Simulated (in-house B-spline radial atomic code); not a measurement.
Ionising Pu V (Pu4+) with different functionals

Computed with a B-spline radial code for spherical atoms: scalar-relativistic (spin-free X2C) Hamiltonian, Fermi nucleus of rms radius 5.8948 fm, spin-polarised at highest spin, spherical fractional occupations for the functionals, and exact exchange of hybrids averaged over the configuration. The ionisation energy is the difference of two self-consistent energies, [Rn] 5f4 → [Rn] 5f3, without Breit or QED terms; ε is the level of the shell that loses the electron (its least bound occupied spin orbital). There is no spin-orbit coupling in this Hamiltonian.

| method | rung | ΔSCF (eV) | -ε(5f) (eV) |
| --- | --- | --- | --- |
| PBE0 | global hybrid | 51.60 | 46.17 |
| B3LYP | global hybrid | 51.56 | 45.64 |
| TPSSh | global hybrid | 51.66 | 44.79 |
| BHandHLYP | global hybrid | 51.03 | 48.03 |
| r2SCAN0 | global hybrid | 51.59 | 46.19 |
| B97-1 | global hybrid | 51.59 | 45.76 |
| HSE06 | range-separated hybrid | 51.57 | 45.73 |
| wB97X | range-separated hybrid | 51.43 | 48.62 |
| CAM-B3LYP | range-separated hybrid | 51.45 | 47.50 |
| LC-wPBE | range-separated hybrid | 51.60 | 48.96 |

Problem. Among the functionals, which spreads more, the ΔSCF values or the orbital energies?

Solution. The orbital energies: ΔSCF values span about 0.63 eV and the orbital energies 4.17 eV; here energy differences depend much less on the functional than eigenvalues do.

Problem. How do they compare with the NIST value?

Solution. NIST lists 49 eV ± 1.9 (tabulated theory, ground level to ground level). Errors run from +2.03 to +2.66 eV; all lie within about twice that uncertainty, so the table can't rank the methods.

Run times: 10 timed runs behind this needed 1.2 to 8.8 s of wall time each (median 1.5 s), on one thread (processor not recorded).
